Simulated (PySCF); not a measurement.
Species: C₅H₁₀SSi.
Geometry (GFN2-xTB, Å), atoms numbered from 1 in this order:
```xyz
17
C5H10SSi angstrom
C     -2.379   -0.132    0.159
C     -1.337   -0.405   -0.924
C      0.053   -0.326   -0.368
C      0.833   -1.407   -0.252
S      2.441   -1.326    0.406
C      2.511    0.463    0.752
Si     0.845    1.257    0.246
H     -2.293   -0.867    0.956
H     -2.233    0.858    0.583
H     -3.383   -0.188   -0.258
H     -1.446    0.338   -1.719
H     -1.512   -1.393   -1.357
H      0.550   -2.404   -0.556
H      2.731    0.569    1.811
H      3.358    0.856    0.195
H      1.047    2.258   -0.807
H      0.207    1.861    1.421
```

NICS is the negative of the GIAO shielding at a point without a nucleus: at the ring centre (0) and 1 Å above and below it (1); zz is the component along the ring normal. Level: GIAO PBE0/pcSseg-1 (PySCF, non-relativistic, gas phase) on the GFN2-xTB geometry, one conformer.

Ring bond lengths (Å), with Mayer bond orders in brackets: C3–C4 1.337 (1.79), C4–S5 1.740 (1.08), S5–C6 1.824 (0.98), C6–Si7 1.914 (0.84), Si7–C3 1.873 (0.89).

Problem. Give the NICS values of each ring in ppm.

Solution. 
```json
{"ring": "C3–C4–S5–C6–Si7", "type": "5-membered ring with S and Si; formal bonds 1 double, 4 single", "NICS(0)": "-4.6", "NICS(1), two faces": "-2.9 / -2.9", "NICS(1)zz, two faces": "-1.1 / -0.7", "rms pucker (Å)": "0.00", "centre to ring atoms, mean (Å)": "1.47"}
```

Problem. What do they say, and how far can they be read as aromaticity?

Solution. 
- C3–C4–S5–C6–Si7: mean NICS(1)zz -0.9 ppm, near zero. C6, Si7 have four or more neighbours, so the value isn't read as a sign of a π ring current.

Problem. What are the shieldings of the ring atoms and their hydrogens in the same run (means over atoms taken as equivalent)?

Solution. 
| atoms | environment | σ isotropic (ppm) | principal values of the symmetric part, first atom (ppm) |
| --- | --- | --- | --- |
| C3 | fully substituted alkene carbon | 52.6 | -43.9, 60.8, 141.0 |
| C4 | alkene CH carbon | 34.2 | -64.8, 52.3, 115.1 |
| S5 | sulfide sulfur | 412.9 | 260.1, 270.2, 708.3 |
| C6 | sp3 carbon bound to sulfur | 174.3 | 149.0, 171.6, 202.4 |
| Si7 | SiH2 silicon | 375.2 | 298.6, 388.5, 438.4 |
| H13 | vinylic hydrogen | 25.08 | 23.2, 25.4, 26.7 |
| H14 (×2) | methylene hydrogen | 29.48 | 23.8, 27.1, 37.7 |
| H16 (×2) | Si–H hydrogen | 26.68 | 23.0, 25.1, 32.3 |

Time: 64 s wall (with the writing of density and orbital grids); peak memory 0.83 GiB. Hardware: one thread, Arm Neoverse N1 (aarch64), no GPU, on a shared host. This is the whole shielding run at PBE0/pcSseg-1, SCF included.
